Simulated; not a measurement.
Reactions of `FB[O][GeH3]`.

Gas-phase electronic energies from the program, PBE0-D4/def2-TZVP geometries. CCSD(T)/CBS is the MP2 limit (def2-TZVPP, def2-QZVPP) plus CCSD(T) − MP2 in def2-TZVPP, frozen cores. This one scheme is used for every species. Functionals use def2-TZVPP. For Ge outer-core shells are correlated without core-valence functions, which leaves a few kJ/mol of doubt a bond. Scalar relativity is left out up to krypton. One conformer a species, not always the lowest. Close contacts that the SMILES don't draw, and that count in the energies: F···Al 2.04 Å in `[OH][AlH][S]BF`.

```tsv
reaction	HF/CBS(def2) (kcal/mol)	PBE0-D4 (kcal/mol)
`FB[O][GeH3]` + `[SiH3]Cl` → `FB[SiH2]Cl` + `[OH][GeH3]`	49.3	43.1
`FB[O][GeH3]` + `[CH3][GeH]([NH2])[SH]` → `[NH2][GeH2][O]BF` + `[CH3][GeH2][SH]`	-2.8	-2.6
`FB[O][GeH3]` + `O[SiH2]S` → `O[SiH2][S][GeH3]` + `OBF`	-1.3	-7.4
`FB[O][GeH3]` + `CSCF` → `FBSCF` + `C[O][GeH3]`	33.7	30.5
`FB[O][GeH3]` + `BCC(C)=O` → `B[CH2][GeH3]` + `CC(=O)OBF`	5.9	1.2
`FB[O][GeH3]` + `FC(F)(F)O[SiH3]` → `FBOC(F)(F)F` + `[SiH3][O][GeH3]`	1.4	2.8
`FB[O][GeH3]` + `CCN[SiH2]Cl` → `CC[N]([GeH3])[SiH2]Cl` + `OBF`	9.9	3.7
`FB[O][GeH3]` + `[OH][AlH][SH]` → `[OH][AlH][S]BF` + `[OH][GeH3]`	23.8	15.2
`FB[O][GeH3]` + `N=CBO` → `OB/C=[N]/[GeH3]` + `OBF`	11.1	8.7
`FB[O][GeH3]` + `CF` → `FBCF` + `[OH][GeH3]`	41.0	37.0
```

(1) Give the CCSD(T)/CBS values in the same order. (Estimate.)

Largest T1 diagnostic: 0.015, for `CC(=O)OBF`.

Answers

(1) The calculation gave: 44.9, -2.5, -5.7, 32.0, 2.9, 2.5, 3.1, 15.3, 9.3, 38.3 kcal/mol.

Wall times of runs on species here (5 to 16 atoms): PBE0-D4/def2-TZVPP single point (27 runs), 0.4 to 4.7 s each on 2 to 4 threads, plus one NVIDIA H100 GPU for one of the runs; PBE0-D4/def2-TZVP vibrational analysis (24 runs), 7.5 s to 3 min each on 2 to 4 threads, plus one NVIDIA H100 GPU for one of the runs. They ran on various AMD EPYC, Arm Neoverse and Intel Xeon processors (where recorded). Some hosts and some GPUs were shared, so the times are rough. The program was a development build.
